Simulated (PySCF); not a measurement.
Compound: C2H8BN.
Bonds: B1–N2, N2–C3, N2–C4. Hydrogens: H5, H6 on B1; H7, H8, H9 on C3; H10, H11, H12 on C4.

Method used: PBE0-D3(BJ)/def2-SVP geometry optimisation, gas phase in PySCF.

Question: What internal coordinates does the optimisation give?

Answer: 
```csv
bond,length (Å),order
B1–N2,1.391,single
"N2–C3, N2–C4",1.445,single
"B1–H5, B1–H6",1.210,single
C3–H7 and 5 like bonds,1.102,single
```

Bonds in one row agree within 0.01 Å and their mean is given. Orders are formal, as drawn. A selection of angles:
```csv
angle,degrees
N2–B1–H5,119.1
H5–B1–H6,121.9
B1–N2–C3,123.2
C3–N2–C4,113.6
N2–C3–H7,111.1
N2–C3–H8,110.1
H7–C3–H8,108.5
H7–C3–H9,107.3
```

The 4 heavy atoms lie in one plane (0.000 Å rms). N2 (boron-bound nitrogen) is planar (angles 123.2°, 123.2° and 113.6°, sum 360.0°, 0.00 Å off the plane of its three neighbours). B1 (three-coordinate boron) is planar (angles 121.9°, 119.1° and 119.0°, sum 360.0°, 0.00 Å off the plane of its three neighbours). Of the pairs four or more bonds apart, H6···H8 is among the closest relative to their van der Waals radii: 2.35 Å, 98 % of the sum of Bondi's values.

Point group: C2v (tolerance 0.08 Å). Not checked by PBE0-D3(BJ)/def2-SVP frequencies.

Timing: the PBE0-D3(BJ)/def2-SVP geometry optimisation behind this (12 atoms in its input) took 8.5 s of wall time on one thread of Intel Xeon 6975P-C, with a peak memory of 0.4 GiB. The host was shared with other jobs.
